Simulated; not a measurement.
Results at the PBE0-D4/def2-TZVP geometry: HOMO energy (PBE0/def2-TZVPP) -7.99 eV; HOMO–LUMO gap (ωB97M-V/def2-TZVPP) 11.51 eV; HOMO–LUMO gap (PBE/def2-TZVPP) 5.28 eV.

(1) Which molecule gave them?
A. `C[N]([GeH3])[SiH2]O`
B. `O[Si@H](F)C[Si@H](O)F`
C. `[CH3][GeH2][C]#C[SiH](C)F`
D. `N[SiH2]C#C[SiH](N)O`

## Answers

(1) C. The others give `N[SiH2]C#C[SiH](N)O`: -7.58, 11.16, 4.67; `C[N]([GeH3])[SiH2]O`: -7.01, 11.23, 5.20; `O[Si@H](F)C[Si@H](O)F`: -8.87, 12.79, 6.78.

Wall time of a run on species here: PBE0-D4/def2-TZVP vibrational analysis, 5.2 min. It ran on one NVIDIA H100 GPU, with 3 threads (processor not recorded). Shared GPU; development build.
